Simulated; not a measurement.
C$_{4}$H$_{12}$N$_{2}$Sb, charge -1, singlet, at a GFN2-xTB geometry of the parent state (a state made from the parent by changing its charge) (all electrons, no relativity) (a gas-phase anion, which may not be bound at this level); HF/STO-3G.

Here is a job for the program.
Input:
```yaml
crystal:
  periodic: [false, false, false]
  atoms:
    - {symbol: Sb, position_ang: [0.23764680, -0.09261147, 0.77843802]}
    - {symbol: N, position_ang: [-0.52305611, 1.56822298, -0.16899013]}
    - {symbol: C, position_ang: [-0.73621053, 1.60312201, -1.58608888]}
    - {symbol: C, position_ang: [-0.18680246, 2.84829050, 0.38618458]}
    - {symbol: H, position_ang: [-1.57698239, 2.26545250, -1.81429636]}
    - {symbol: H, position_ang: [0.14248226, 1.97216852, -2.13270682]}
    - {symbol: H, position_ang: [-0.97408735, 0.59766838, -1.92268459]}
    - {symbol: H, position_ang: [0.72834947, 3.26937282, -0.05140883]}
    - {symbol: H, position_ang: [-1.00165608, 3.55544295, 0.20457249]}
    - {symbol: H, position_ang: [-0.04366713, 2.75342243, 1.46142684]}
    - {symbol: N, position_ang: [-0.20021421, -1.32754175, -0.84810534]}
    - {symbol: C, position_ang: [-0.78307819, -2.59928286, -0.49728625]}
    - {symbol: C, position_ang: [0.87981648, -1.50517900, -1.79027345]}
    - {symbol: H, position_ang: [-1.21864367, -3.05064239, -1.39312358]}
    - {symbol: H, position_ang: [-0.05339321, -3.31042188, -0.08556942]}
    - {symbol: H, position_ang: [-1.57529242, -2.44540605, 0.23285111]}
    - {symbol: H, position_ang: [1.65872818, -2.18868820, -1.42397002]}
    - {symbol: H, position_ang: [0.48088329, -1.92113436, -2.72027085]}
    - {symbol: H, position_ang: [1.33383221, -0.54052244, -2.01070625]}
basis:
  gaussian:
    orbitals: STO-3G
hamiltonian:
  xc: hf
total_charge: -1
```

Question: What does the program print? Leave out banner, timings and long lists.

Answer: 
```
Functional definition: HF
880 factors; integrals over basis functions are off by at most 3.3e-5 eV
mean field evaluation 1: about -177287.0946 eV, gradient 2.5e1 eV
mean field evaluation 2: about -177287.5701 eV, gradient 2.5e1 eV
mean field evaluation 4: about -177290.3637 eV, gradient 2.1e0 eV
mean field evaluation 8: about -177290.3898 eV, gradient 5.4e-2 eV
mean field -177290.38980542 eV, -6515.3016536068 hartree, gradient 1.8e-5 eV, S^2 0.000000; 0 other end points of the search recorded, 0 dependent functions left out
reference -177290.38980542 eV, -6515.3016536068 hartree; 51, 51 occupied and 18, 18 virtual orbitals, 880 factors
Total energy: -177290.38980542 eV, -6515.3016536068 hartree
```
